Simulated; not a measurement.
GaCl2(CN) (GaCNCl₂). Total charge 0; singlet. Geometry PBE-D4/def2-SVP.

```xyz
5

Ga    0.5283   -0.1791   -0.1497
Cl    0.9486   -2.2649   -0.2961
Cl    2.0643    1.2437   -0.5562
C    -1.2337    0.4181    0.3485
N    -2.3075    0.7822    0.6534
```

The 6-31G sets use Cartesian d functions.

Estimate the orbital energies around the gap (eV) with HF/6-31G, PBE-D4/def2-TZVP, B97M-V/def2-TZVP, r2SCAN0-D4/def2-TZVP, ωB97M-V/def2-TZVP.


```json
{"orbital": "HOMO−5", "HF/6-31G": "-14.24", "PBE-D4/def2-TZVP": "-9.20", "B97M-V/def2-TZVP": "-9.63", "r2SCAN0-D4/def2-TZVP": "-10.94", "ωB97M-V/def2-TZVP": "-13.09"}
{"orbital": "HOMO−4", "HF/6-31G": "-13.71", "PBE-D4/def2-TZVP": "-9.01", "B97M-V/def2-TZVP": "-9.27", "r2SCAN0-D4/def2-TZVP": "-10.59", "ωB97M-V/def2-TZVP": "-12.67"}
{"orbital": "HOMO−3", "HF/6-31G": "-13.71", "PBE-D4/def2-TZVP": "-8.88", "B97M-V/def2-TZVP": "-9.22", "r2SCAN0-D4/def2-TZVP": "-10.51", "ωB97M-V/def2-TZVP": "-12.59"}
{"orbital": "HOMO−2", "HF/6-31G": "-13.60", "PBE-D4/def2-TZVP": "-8.58", "B97M-V/def2-TZVP": "-9.01", "r2SCAN0-D4/def2-TZVP": "-10.26", "ωB97M-V/def2-TZVP": "-12.30"}
{"orbital": "HOMO−1", "HF/6-31G": "-13.48", "PBE-D4/def2-TZVP": "-8.50", "B97M-V/def2-TZVP": "-8.97", "r2SCAN0-D4/def2-TZVP": "-10.26", "ωB97M-V/def2-TZVP": "-12.27"}
{"orbital": "HOMO", "HF/6-31G": "-13.29", "PBE-D4/def2-TZVP": "-8.37", "B97M-V/def2-TZVP": "-8.80", "r2SCAN0-D4/def2-TZVP": "-10.06", "ωB97M-V/def2-TZVP": "-12.08"}
{"orbital": "LUMO", "HF/6-31G": "-0.06", "PBE-D4/def2-TZVP": "-3.50", "B97M-V/def2-TZVP": "-3.40", "r2SCAN0-D4/def2-TZVP": "-2.62", "ωB97M-V/def2-TZVP": "-0.84"}
{"orbital": "LUMO+1", "HF/6-31G": "0.98", "PBE-D4/def2-TZVP": "-2.84", "B97M-V/def2-TZVP": "-2.59", "r2SCAN0-D4/def2-TZVP": "-1.71", "ωB97M-V/def2-TZVP": "0.12"}
{"orbital": "LUMO+2", "HF/6-31G": "2.23", "PBE-D4/def2-TZVP": "-1.93", "B97M-V/def2-TZVP": "-1.63", "r2SCAN0-D4/def2-TZVP": "-0.84", "ωB97M-V/def2-TZVP": "1.18"}
{"orbital": "LUMO+3", "HF/6-31G": "3.56", "PBE-D4/def2-TZVP": "-0.25", "B97M-V/def2-TZVP": "0.12", "r2SCAN0-D4/def2-TZVP": "1.06", "ωB97M-V/def2-TZVP": "2.98"}
{"orbital": "LUMO+4", "HF/6-31G": "4.29", "PBE-D4/def2-TZVP": "1.14", "B97M-V/def2-TZVP": "1.32", "r2SCAN0-D4/def2-TZVP": "2.23", "ωB97M-V/def2-TZVP": "3.08"}
{"orbital": "LUMO+5", "HF/6-31G": "4.37", "PBE-D4/def2-TZVP": "1.29", "B97M-V/def2-TZVP": "1.61", "r2SCAN0-D4/def2-TZVP": "2.43", "ωB97M-V/def2-TZVP": "3.69"}
```

Run times: 5 timed runs behind this (inputs of 5 atoms) took 0.35 to 2.8 s of wall time each (median 1.8 s), on 4 threads of Intel Xeon Platinum 8488C. For example: PBE-D4/def2-TZVP single point, 0.7 s; r2SCAN0-D4/def2-TZVP single point, 1.8 s; B97M-V/def2-TZVP single point, 2.1 s; wB97M-V/def2-TZVP single point, 2.8 s. Launch command: `dft run in.yaml --threads 4 --pin off --events-out ev --progress --plain --max-ram 3916MiB`. The times give a sense of scale, and aren't a controlled comparison. The hosts were shared with other jobs. The program was a development build.
